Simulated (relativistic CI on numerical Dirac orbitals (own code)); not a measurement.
## Inner-shell lines of Rg XCV

These numbers are calculated, not measured: Dirac-Coulomb-Breit CI, KLI orbitals optimised for each configuration, a model potential for QED, valence Slater integrals scaled by 0.9 (own radial code, finite nucleus).

CI space (outside the closed core 1s2 2s2): 2p6.3s2.3p5, 2p5.3s2.3p5.3d, 2p5.3s2.3p5.4s, 2p5.3s2.3p5.4d, 2p5.3s.3p6.4d, 2p5.3s.3p6.4s, 2p6.3s.3p6. Levels of other configurations are missing.

The table holds the strongest lines. The upper levels have an inner-shell vacancy. Auger decay, open to those above the ionisation limit, is not computed, and radiative decays to configurations outside the model are missing too. Absolute energies can be off by a few tenths of a per cent, and at this charge the scaling can make term splittings too narrow, so close lines can change order. LS names give the leading component, which can be well under half, for lower levels too. Brackets number the levels in order of energy.

| E (eV) | Upper | Lower | A (s⁻¹) | gA (s⁻¹) |
| --- | --- | --- | --- | --- |
| 21006.3 | 2p5.3s2.3p5.3d 2F_5/2 [6] | 2p6.3s2.3p5 2P°_3/2 [1] | 4.96e+14 | 2.97e+15 |
| 21051.0 | 2p5.3s2.3p5.3d 4D_3/2 [33] | 2p6.3s2.3p5 2P°_1/2 [2] | 9.56e+14 | 3.82e+15 |
| 21585.6 | 2p5.3s2.3p5.3d 2D_5/2 [24] | 2p6.3s2.3p5 2P°_3/2 [1] | 8.37e+15 | 5.02e+16 |
| 21592.8 | 2p5.3s2.3p5.3d 2P_1/2 [25] | 2p6.3s2.3p5 2P°_3/2 [1] | 3.03e+15 | 6.07e+15 |
| 21609.9 | 2p5.3s2.3p5.3d 2P_3/2 [26] | 2p6.3s2.3p5 2P°_3/2 [1] | 1.18e+16 | 4.71e+16 |
| 21623.9 | 2p5.3s2.3p5.3d 2P_1/2 [44] | 2p6.3s2.3p5 2P°_1/2 [2] | 1.40e+16 | 2.80e+16 |
| 21625.8 | 2p5.3s2.3p5.3d 2S_1/2 [27] | 2p6.3s2.3p5 2P°_3/2 [1] | 1.07e+16 | 2.15e+16 |
| 21625.9 | 2p5.3s2.3p5.3d 2D_5/2 [28] | 2p6.3s2.3p5 2P°_3/2 [1] | 1.27e+15 | 7.63e+15 |
| 21630.3 | 2p5.3s2.3p5.3d 2P_3/2 [29] | 2p6.3s2.3p5 2P°_3/2 [1] | 1.91e+15 | 7.63e+15 |
| 21631.7 | 2p5.3s2.3p5.3d 2D_3/2 [45] | 2p6.3s2.3p5 2P°_1/2 [2] | 1.39e+16 | 5.54e+16 |
| 21640.2 | 2p5.3s2.3p5.3d 2D_5/2 [30] | 2p6.3s2.3p5 2P°_3/2 [1] | 4.12e+15 | 2.47e+16 |
| 28008.8 | 2p5.3s2.3p5.4d 2D_5/2 [70] | 2p6.3s2.3p5 2P°_3/2 [1] | 1.58e+15 | 9.50e+15 |
| 28015.3 | 2p5.3s2.3p5.4d 2S_1/2 [72] | 2p6.3s2.3p5 2P°_3/2 [1] | 3.50e+15 | 7.00e+15 |
| 28015.5 | 2p5.3s2.3p5.4d 2P_3/2 [73] | 2p6.3s2.3p5 2P°_3/2 [1] | 1.80e+15 | 7.19e+15 |
| 28056.0 | 2p5.3s.3p6.4d 2P°_1/2 [115] | 2p6.3s.3p6 2S_1/2 [3] | 4.55e+15 | 9.10e+15 |
| 28060.5 | 2p5.3s2.3p5.4d 2D_5/2 [77] | 2p6.3s2.3p5 2P°_3/2 [1] | 2.33e+15 | 1.40e+16 |
| 28061.3 | 2p5.3s2.3p5.4d 2P_3/2 [78] | 2p6.3s2.3p5 2P°_3/2 [1] | 2.48e+15 | 9.93e+15 |
| 28064.3 | 2p5.3s.3p6.4d 2P°_3/2 [117] | 2p6.3s.3p6 2S_1/2 [3] | 4.10e+15 | 1.64e+16 |
| 28079.0 | 2p5.3s2.3p5.4d 2P_1/2 [101] | 2p6.3s2.3p5 2P°_1/2 [2] | 4.68e+15 | 9.35e+15 |
| 28081.1 | 2p5.3s2.3p5.4d 2D_3/2 [102] | 2p6.3s2.3p5 2P°_1/2 [2] | 4.58e+15 | 1.83e+16 |
| 28095.6 | 2p5.3s2.3p5.4d 2D_5/2 [79] | 2p6.3s2.3p5 2P°_3/2 [1] | 5.76e+14 | 3.45e+15 |
| 31375.7 | 2p5.3s2.3p5.3d 4P_1/2 [122] | 2p6.3s2.3p5 2P°_3/2 [1] | 8.77e+15 | 1.75e+16 |
| 31382.0 | 2p5.3s2.3p5.3d 2D_5/2 [123] | 2p6.3s2.3p5 2P°_3/2 [1] | 9.80e+15 | 5.88e+16 |
| 31386.4 | 2p5.3s2.3p5.3d 2D_3/2 [134] | 2p6.3s2.3p5 2P°_1/2 [2] | 7.98e+15 | 3.19e+16 |
| 31387.0 | 2p5.3s2.3p5.3d 2P_3/2 [124] | 2p6.3s2.3p5 2P°_3/2 [1] | 9.51e+15 | 3.80e+16 |
| 31421.2 | 2p5.3s2.3p5.3d 2P_1/2 [135] | 2p6.3s2.3p5 2P°_1/2 [2] | 9.94e+15 | 1.99e+16 |
| 31482.6 | 2p5.3s2.3p5.3d 2D_3/2 [136] | 2p6.3s2.3p5 2P°_1/2 [2] | 1.92e+15 | 7.70e+15 |
| 38151.9 | 2p5.3s2.3p5.4d 4P_1/2 [149] | 2p6.3s2.3p5 2P°_3/2 [1] | 3.26e+15 | 6.52e+15 |
| 38155.0 | 2p5.3s2.3p5.4d 2D_5/2 [150] | 2p6.3s2.3p5 2P°_3/2 [1] | 3.70e+15 | 2.22e+16 |
| 38157.1 | 2p5.3s2.3p5.4d 2D_3/2 [167] | 2p6.3s2.3p5 2P°_1/2 [2] | 2.33e+15 | 9.32e+15 |
| 38159.5 | 2p5.3s2.3p5.4d 2P_3/2 [151] | 2p6.3s2.3p5 2P°_3/2 [1] | 3.45e+15 | 1.38e+16 |
| 38162.3 | 2p5.3s2.3p5.4d 2P_1/2 [168] | 2p6.3s2.3p5 2P°_1/2 [2] | 3.86e+15 | 7.72e+15 |
| 38175.8 | 2p5.3s.3p6.4d 4D°_1/2 [176] | 2p6.3s.3p6 2S_1/2 [3] | 3.78e+15 | 7.55e+15 |
| 38176.7 | 2p5.3s.3p6.4d 2P°_3/2 [177] | 2p6.3s.3p6 2S_1/2 [3] | 3.76e+15 | 1.51e+16 |
| 38263.0 | 2p5.3s2.3p5.4d 2D_3/2 [169] | 2p6.3s2.3p5 2P°_1/2 [2] | 1.49e+15 | 5.98e+15 |

Cost: the run behind this took 0.4 s on one thread (processor not recorded).
